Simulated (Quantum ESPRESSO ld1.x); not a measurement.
This ld1.x (Quantum ESPRESSO 7.5) run is given with its output. Can the result be used, and if not, why?

```
 &input
    zed=89.2,
    iswitch=1,
    rel=1,
    lsd=1,
    dft='PW',
    config='[Rn] 6d2 7s2',
    verbosity='high',
    prefix='ld1',
    max_out_wfc=37,
    file_charge='ld1.rho',
 /
```

```
     Program LD1 v.7.5 starts

     Message from routine scf:
     warning: convergence not achieved
     --------------------------- All-electron run ----------------------------

     scalar relativistic calculation

     atomic number is 89.20
     dft =PW   lsd =1 sic =0 latt =0  beta=0.20 tr2=1.0E-14
     Exchange-correlation= PW
                           (   1   4   0   0   0   0   0)
     mesh =2139 r(mesh) = 100.79804 a.u. xmin = -8.00 dx = 0.00800
     1 Ry =  13.60569312 eV, c = 137.03599908

     n l     nl                  e(Ry)          e(Ha)          e(eV)
     1 0     1S 1( 1.00)   -7910.163882061   -3955.081941030-107623.2623319
     2 0     2S 1( 1.00)   -1461.464260565    -730.732130283 -19884.2342395
     2 1     2P 1( 3.00)   -1226.278340848    -613.139170424 -16684.3667890
     3 0     3S 1( 1.00)    -364.596669468    -182.298334734  -4960.5903985
     3 1     3P 1( 3.00)    -298.814732797    -149.407366398  -4065.5815551
     4 0     4S 1( 1.00)     -90.554032384     -45.277016192  -1232.0503757
     4 1     4P 1( 3.00)     -69.046389560     -34.523194780   -939.4239876
     3 2     3D 1( 5.00)    -239.083459551    -119.541729776  -3252.8961814
     5 0     5S 1( 1.00)     -19.364022616      -9.682011308   -263.4609493
     5 1     5P 1( 3.00)     -12.840565857      -6.420282928   -174.7047986
     4 2     4D 1( 5.00)     -46.518975662     -23.259487831   -632.9229073
     6 0     6S 1( 1.00)      -2.832198092      -1.416099046    -38.5340181
     5 2     5D 1( 5.00)      -5.796036245      -2.898018123    -78.8590905
     4 3     4F 1( 7.00)     -22.287981448     -11.143990724   -303.2434359
     6 1     6P 1( 3.00)      -1.298669697      -0.649334848    -17.6693014
     6 2     6D 1( 2.00)       0.012770171       0.006385085      0.1737470
     7 0     7S 1( 1.00)      -0.120751360      -0.060375680     -1.6429060
     1 0     1S 2( 1.00)   -7910.163954481   -3955.081977241-107623.2633172
     2 0     2S 2( 1.00)   -1461.463114085    -730.731557042 -19884.2186408
     2 1     2P 2( 3.00)   -1226.277375571    -613.138687786 -16684.3536557
     3 0     3S 2( 1.00)    -364.596063652    -182.298031826  -4960.5821559
     3 1     3P 2( 3.00)    -298.814100231    -149.407050116  -4065.5729486
     4 0     4S 2( 1.00)     -90.552958508     -45.276479254  -1232.0357648
     4 1     4P 2( 3.00)     -69.045313874     -34.522656937   -939.4093522
     3 2     3D 2( 5.00)    -239.082563298    -119.541281649  -3252.8839873
     5 0     5S 2( 1.00)     -19.360552783      -9.680276391   -263.4137399
     5 1     5P 2( 3.00)     -12.837143558      -6.418571779   -174.6582358
     4 2     4D 2( 5.00)     -46.517726946     -23.258863473   -632.9059176
     6 0     6S 2( 1.00)      -2.815057495      -1.407528747    -38.3008084
     5 2     5D 2( 5.00)      -5.792219153      -2.896109577    -78.8071563
     4 3     4F 2( 7.00)     -22.286649730     -11.143324865   -303.2253170
     6 1     6P 2( 3.00)      -1.268232329      -0.634116164    -17.2551799
     6 2     6D 2( 0.00)       0.012770171       0.006385085      0.1737470
     7 0     7S 2( 1.00)      -0.083926396      -0.041963198     -1.1418768

     final scf error:  1.3E+00 reached in 201 iterations

     Etot =  -51570.373396 Ry,  -25785.186698 Ha, -701650.674660 eV
     Total magnetization:    2.00 Bohr mag.

     Ekin =   60180.404857 Ry,   30090.202428 Ha,  818796.120502 eV
     Encl = -130165.549712 Ry,  -65082.774856 Ha,-1770992.524567 eV
     Eh   =   19280.777414 Ry,    9640.388707 Ha,  262328.340661 eV
     Exc  =    -866.005954 Ry,    -433.002977 Ha,  -11782.611256 eV
```

Answer. No. The cycle did not converge: in the last iteration no bound solution was found for 6d up (the eigenvalue is printed as zero or positive). The species is Z=89.2, charge -0.8 with 90 electrons. In a local or semilocal functional the extra electron of a negative ion sees its own charge, the potential lacks the -1/r tail, and the highest level tends to rise to zero. The printed total energy is meaningless.

The calculation behind this lasted 5.4 s of wall time on one thread (processor not recorded).
